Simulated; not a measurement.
Reactions of `[CH3][GeH]([CH3])[Br]`.

Program: an electronic-structure code. Geometries: PBE0-D4/def2-TZVP. ΔE: electronic, gas phase. CCSD(T)/CBS is the MP2 limit (def2-TZVPP, def2-QZVPP) plus CCSD(T) − MP2 in def2-TZVPP, frozen cores. This one scheme is used for every species. DFT in def2-TZVPP. Elements past krypton have def2 core potentials. For Br, Ge, In outer-core shells are correlated without core-valence functions, which leaves a few kJ/mol of doubt a bond. Scalar relativity is left out up to krypton. One conformer a species, not always the lowest. Close contacts that the SMILES don't draw, and that count in the energies: Al···O 2.40 Å in `[CH2]1O[CH2][AlH]1`; O···Al 2.36 Å in `[Br][Al]1[CH2]O[CH2]1`; O···B 1.75 Å in `BC(C)=O`.

```
                                                                                     reaction  MP2/CBS(def2) (eV)  ωB97M-V (eV)  CCSD/CBS(def2) (eV)  CCSD(T)/CBS(def2) (eV)
`[CH3][GeH]([CH3])[Br]` + `[CH2]1O[CH2][AlH]1` → `[CH3][GeH2][CH3]` + `[Br][Al]1[CH2]O[CH2]1`               -0.81         -0.78                -0.80                   -0.81
                    `[CH3][GeH]([CH3])[Br]` + `[OH][InH2]` → `C[O][InH2]` + `[CH3][GeH2][Br]`                1.17          1.03                 1.06                    1.07
                    `[CH3][GeH]([CH3])[Br]` + `CC[SiH2]F` → `[CH3][GeH2][Br]` + `CC[SiH](C)F`               -0.07         -0.14                -0.10                   -0.10
                  `[CH3][GeH]([CH3])[Br]` + `BC(C)=O` → `[BH2][GeH]([CH3])[CH3]` + `CC(=O)Br`                1.33          1.38                 1.28                    1.27
   `[CH3][GeH]([CH3])[Br]` + `O[Si](O)([SiH3])Br` → `CO[Si](O)([SiH3])Br` + `[CH3][GeH2][Br]`                1.07          0.94                 0.97                    0.98
                             `[CH3][GeH]([CH3])[Br]` + SiH₄ → `[CH3][GeH]([CH3])[SiH3]` + HBr                0.95          0.92                 0.90                    0.88
             `[CH3][GeH]([CH3])[Br]` + `C[Si](O)(O)Br` → `CO[Si](C)(O)Br` + `[CH3][GeH2][Br]`                1.08          0.95                 0.98                    1.00
```

Largest T1 diagnostic: 0.017, for `BC(C)=O`.

Wall-clock times of runs on species here (2 to 14 atoms): PBE0-D4/def2-TZVPP single point (19 runs), 0.45 to 7 s each on 2 to 4 threads, plus one NVIDIA H100 GPU for 3 of the runs; PBE0-D4/def2-TZVP vibrational analysis (14 runs), 3.5 s to 4.2 min each on 2 to 4 threads, plus one NVIDIA H100 GPU for 2 of the runs. They ran on various AMD EPYC, Arm Neoverse and Intel Xeon processors (where recorded). Some hosts and some GPUs were shared with other jobs. The program was a development build.
